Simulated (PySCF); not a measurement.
C3H3, charge +1, singlet, at a GFN2-xTB geometry (a state made from the parent by changing its charge); B3LYP/def2-SVP run with PySCF.

The PySCF input:
```python
from pyscf import gto, scf, dft

mol = gto.Mole()
mol.atom = '''
    C     1.25797872    0.12602999    0.41916556
    C     0.09546177    0.00580433    0.03329170
    C    -1.16600528   -0.11676867   -0.38853805
    H     2.26494815    0.24117708    0.74906539
    H    -1.66396864    0.70751037   -0.89936708
    H    -1.72559073   -1.03908139   -0.23321361
'''
mol.basis = 'def2-svp'
mol.charge = 1
mol.verbose = 4
mol.build()

mf = dft.RKS(mol)
mf.xc = 'b3lyp'
mf.init_guess = 'atom'
mf.kernel()
```

Task: What does PySCF print? Leave out banner, timings and long lists.

Result: 
```
PySCF version 2.14.0

[INPUT] verbose = 4
[INPUT] num. atoms = 6
[INPUT] num. electrons = 20
[INPUT] charge = 1
[INPUT] spin (= nelec alpha-beta = 2S) = 0
[INPUT] symmetry False subgroup None
[INPUT] Mole.unit = angstrom
[INPUT] Symbol           X                Y                Z      unit          X                Y                Z       unit  Magmom
[INPUT]  1 C      1.257978720000   0.126029990000   0.419165560000 AA    2.377235251331   0.238162164582   0.792108109250 Bohr   0.0
[INPUT]  2 C      0.095461770000   0.005804330000   0.033291700000 AA    0.180396600666   0.010968594037   0.062912195221 Bohr   0.0
[INPUT]  3 C     -1.166005280000  -0.116768670000  -0.388538050000 AA   -2.203430638997  -0.220660806230  -0.734230503473 Bohr   0.0
[INPUT]  4 H      2.264948150000   0.241177080000   0.749065390000 AA    4.280131689840   0.455758628722   1.415528436491 Bohr   0.0
[INPUT]  5 H     -1.663968640000   0.707510370000  -0.899367080000 AA   -3.144445009465   1.337000829590  -1.699557466650 Bohr   0.0
[INPUT]  6 H     -1.725590730000  -1.039081390000  -0.233213610000 AA   -3.260893882788  -1.963579248232  -0.440709851421 Bohr   0.0

nuclear repulsion = 53.703275389288
number of shells = 27
number of NR pGTOs = 93
number of NR cGTOs = 57
basis = def2-svp
ecp = {}

******** <class 'pyscf.dft.rks.RKS'> ********
method = RKS
initial guess = atom
damping factor = 0
level_shift factor = 0
DIIS = <class 'pyscf.scf.diis.CDIIS'>
diis_start_cycle = 1
diis_space = 8
diis_damp = 0
SCF conv_tol = 1e-09
SCF conv_tol_grad = None
SCF max_cycles = 50
direct_scf = True
direct_scf_tol = 1e-13
XC library pyscf.dft.libxc version 7.1.2
    S. Lehtola, C. Steigemann, M. J. T. Oliveira, and M. A. L. Marques,  SoftwareX 7, 1–5 (2018)
XC functionals = b3lyp
    P. J. Stephens, F. J. Devlin, C. F. Chabalowski, and M. J. Frisch,  J. Phys. Chem. 98, 11623 (1994)
radial grids:
    Treutler-Ahlrichs [JCP 102, 346 (1995); DOI:10.1063/1.469408] (M4) radial grids

becke partition: Becke, JCP 88, 2547 (1988); DOI:10.1063/1.454033
pruning grids: <function nwchem_prune>
grids dens level: 3
symmetrized grids: False
atomic radii adjust function: <function treutler_atomic_radii_adjust>
small_rho_cutoff = 0
Set gradient conv threshold to 3.16228e-05
Initial guess from superposition of atomic densities.
Spherically averaged atomic HF for {'H', 'C'}

******** <class 'pyscf.scf.atom_hf.AtomSphAverageRHF'> ********
method = AtomSphAverageRHF
initial guess = minao
damping factor = 0
level_shift factor = 0
DIIS = <class 'pyscf.scf.diis.CDIIS'>
diis_start_cycle = 1
diis_space = 8
diis_damp = 0
SCF conv_tol = 1e-09
SCF conv_tol_grad = None
SCF max_cycles = 50
direct_scf = True
direct_scf_tol = 1e-13
atom = C
Set gradient conv threshold to 3.16228e-05
Initial guess from minao.
init E= -37.2333149440104
cycle= 1 E= -37.2800860473189  delta_E= -0.0468  |g|=    0  |ddm|= 0.442
cycle= 2 E= -37.2840519877499  delta_E= -0.00397  |g|=    0  |ddm|= 0.177
cycle= 3 E= -37.2844600537634  delta_E= -0.000408  |g|=    0  |ddm|= 0.0341
cycle= 4 E= -37.2844632102069  delta_E= -3.16e-06  |g|=    0  |ddm|= 0.00702
cycle= 5 E= -37.2844632104837  delta_E= -2.77e-10  |g|=    0  |ddm|= 4.49e-05
Extra cycle  E= -37.284463210485  delta_E= -1.39e-12  |g|=    0  |ddm|= 4.1e-06
Atomic HF for atom  C  converged. SCF energy = -37.284463210485

******** 1 electron system ********
Atomic HF for atom  H  converged. SCF energy = -0.499278405714347

tot grids = 71784
init E= -116.415016526349
  HOMO = -0.437933269853497  LUMO = -0.324157888175779  gap/eV = 3.09599
cycle= 1 E= -115.540730424819  delta_E= 0.874  |g|= 0.456  |ddm|= 3.15
  HOMO = -0.466031961383409  LUMO = -0.363866886518371  gap/eV = 2.78005
cycle= 2 E= -115.516461722822  delta_E= 0.0243  |g|= 0.53  |ddm|= 1.25
  HOMO = -0.560843990250712  LUMO = -0.403729649027725  gap/eV = 4.27530
cycle= 3 E= -115.594116903864  delta_E= -0.0777  |g|= 0.154  |ddm|= 0.575
  HOMO = -0.559029547296915  LUMO = -0.417065892829502  gap/eV = 3.86303
cycle= 4 E= -115.599770116003  delta_E= -0.00565  |g|= 0.0738  |ddm|= 0.161
  HOMO = -0.562027989589188  LUMO = -0.418084415858765  gap/eV = 3.91690
cycle= 5 E= -115.601246889556  delta_E= -0.00148  |g|= 0.0164  |ddm|= 0.0668
  HOMO = -0.559896576867651  LUMO = -0.415771588941805  gap/eV = 3.92184
cycle= 6 E= -115.601324203878  delta_E= -7.73e-05  |g|= 0.00126  |ddm|= 0.0163
  HOMO = -0.559999261358052  LUMO = -0.415763412810381  gap/eV = 3.92486
cycle= 7 E= -115.601324749185  delta_E= -5.45e-07  |g|= 0.000151  |ddm|= 0.00187
  HOMO = -0.560012390672792  LUMO = -0.41576193639251  gap/eV = 3.92525
cycle= 8 E= -115.601324758584  delta_E= -9.4e-09  |g|= 3.04e-05  |ddm|= 0.000215
  HOMO = -0.560014607520073  LUMO = -0.415760612765579  gap/eV = 3.92535
cycle= 9 E= -115.601324758995  delta_E= -4.11e-10  |g|= 4.51e-06  |ddm|= 4.63e-05
  HOMO = -0.560014733697979  LUMO = -0.415759751192329  gap/eV = 3.92538
Extra cycle  E= -115.601324758994  delta_E= 1.05e-12  |g|= 5.12e-06  |ddm|= 8.85e-06
converged SCF energy = -115.601324758994
```
